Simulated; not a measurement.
Results of a calculation; reference values are marked as such.
Species: Np V. Configuration: [Rn] 5f2.75 7s0.25 (fractional occupations, a model configuration).

Level of theory: scalar-relativistic Kohn-Sham, r2SCAN, spin-polarised, spherical densities, finite nucleus; open shells are filled with parallel spins first (spin-orbit coupling, left out, can overturn this in heavy ions); meta-GGA in the generalised Kohn-Sham scheme; Fermi nuclear charge, rms radius 5.7436 fm (a radial shooting solver on a logarithmic mesh with Libxc functionals).

Energy parts (eV):
| part | energy |
|---|---|
| total | -782301.23 |
| kinetic | 923026.76 |
| electron-nucleus | -1979207.85 |
| Hartree | 286942.34 |
| exchange-correlation | -13062.47 |

Orbitals (lengths in bohr, moments of r in powers of bohr; <r^-3> diverges for s and p1/2):
orbital,occ.,eigenvalue (eV),<r^4>,<r>,<r^2>,<r^-3>
1s up,1,-119199.4,1.852e-07,0.01344,0.0002541,-
1s down,1,-119199.4,1.852e-07,0.01344,0.0002541,-
2s down,1,-22452.53,0.00002521,0.05639,0.003788,-
2s up,1,-22452.53,0.00002521,0.05639,0.003788,-
2p down,3,-18599.29,0.00002319,0.05269,0.003406,49760
2p up,3,-18599.28,0.00002319,0.05269,0.003406,49760
3s up,1,-5736.888,0.0008867,0.1454,0.02423,-
3s down,1,-5736.456,0.0008866,0.1454,0.02423,-
3p up,3,-4666.194,0.001067,0.1499,0.02610,12150
3p down,3,-4665.746,0.001067,0.1499,0.02609,12150
3d up,5,-3747.779,0.0008268,0.1365,0.02178,1333
3d down,5,-3747.441,0.0008267,0.1365,0.02178,1333
4s up,1,-1512.095,0.01780,0.3146,0.1116,-
4s down,1,-1511.881,0.01780,0.3146,0.1116,-
4p up,3,-1161.163,0.02479,0.3390,0.1304,3212
4p down,3,-1161.018,0.02479,0.3390,0.1305,3210
4d up,5,-810.7003,0.03116,0.3518,0.1423,322.4
4d down,5,-810.5236,0.03115,0.3518,0.1423,322.2
4f up,7,-441.9265,0.03546,0.3474,0.1412,72.19
4f down,7,-441.5595,0.03538,0.3474,0.1411,72.18
5s up,1,-372.0883,0.3210,0.6549,0.4790,-
5s down,1,-370.8092,0.3184,0.6536,0.4771,-
5p up,3,-263.3585,0.5253,0.7359,0.6072,760.0
5p down,3,-261.5490,0.5206,0.7340,0.6043,766.5
5d up,5,-148.3777,1.052,0.8587,0.8364,63.25
5d down,5,-146.0678,1.048,0.8567,0.8332,63.88
6s up,1,-90.2003,6.836,1.407,2.205,-
6s down,1,-88.2123,7.112,1.419,2.244,-
6p up,3,-61.9570,14.05,1.677,3.138,141.9
6p down,3,-60.5129,14.45,1.690,3.185,137.2
5f up,2.75,-43.6684,6.358,1.254,1.865,7.255
5f down,0,-41.2014,6.627,1.263,1.896,7.220
6d up,0,-33.9094,49.09,2.261,5.749,8.594
6d down,0,-32.4169,47.71,2.241,5.651,8.798
7s up,0.25,-30.9553,135.5,2.996,9.943,-
7s down,0,-28.9053,141.1,2.995,10.02,-
7p up,0,-23.5527,272.8,3.591,14.22,31.32
6f up,0,-15.0983,396.3,3.874,16.72,0.7689

The highest occupied level is 7s up at -30.955 eV. The configuration is held as typed, so some empty levels lie below it. Summed over all electrons, <r^2> = 48.83 bohr^2, which gives a Langevin (diamagnetic) susceptibility term of -38.7 x 10^-6 cm^3/mol. Spin moment in Bohr magnetons: 3.

Time and hardware: the run behind this took 0.39 s on one thread (processor not recorded).
